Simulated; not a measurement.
**Energy profile**

The step: CH₃BBrClO ([CH3][O][B]([Cl])[Br]) → CH₂BClO ([Cl][B]1[CH2][O]1) + HBr; bonds formed: B1–C4, Br2–H5; bonds broken: B1–Br2, C4–H5 (atoms numbered as in the saddle structure below).

```
8
angstrom
B -0.5122 -0.5492 0.1994
Br 1.6927 -1.3590 0.8956
O -0.6251 -0.4285 -1.1360
C -0.0502 0.7732 -0.5475
H 0.8950 0.0101 0.5896
Cl -1.5996 -1.0713 1.4432
H -0.7358 1.6164 -0.5004
H 0.9352 1.0083 -0.9440
```

Electronic energies by CCSD(T) at an estimated basis limit (MP2 extrapolated from triple and quadruple zeta, plus CCSD(T) − MP2 in triple zeta), on PBE0-D4/def2-TZVP structures; CH3BBrClO, singlet; no counterpoise correction. Program: an electronic-structure code. Basis: def2-TZVPP and def2-QZVPP. Cores are frozen in the correlated methods. Filled d shells of the heavier atoms are correlated. The def2 sets are not built for correlating such inner shells, so the correlated values are less sure here. Extrapolation: Hartree–Fock as exp(−7.88 √X), correlation as X^−2.97.

**Question.** Give the profile in kcal/mol, counted from the start structure. (Judge from chemistry; the value comes from the calculation.)

**Answer.** The calculation gives:
```json
{"point": "start structure", "kcal/mol": "0.00"}
{"point": "saddle", "kcal/mol": "78.14"}
{"point": "end structure", "kcal/mol": "57.82"}
{"point": "separated: CH2BClO (linked as [Cl][B]1[CH2][O]1; B1, O3, C4, Cl6, H7, H8; singlet) + HBr (Br2, H5; singlet)", "kcal/mol": "59.53"}
```

The T1 diagnostic stays at or below 0.015.

For scale, one of the runs: CCSD(T)/def2-TZVPP, 225 basis functions, launched by `dft run in.yaml --threads 8 --pin off --events-out ev --progress --plain --max-ram 19148MiB`. Time: 21 s of wall clock on 8 CPU threads of an Intel Xeon 6975P-C; the host was shared. Peak host memory: 4 GiB.
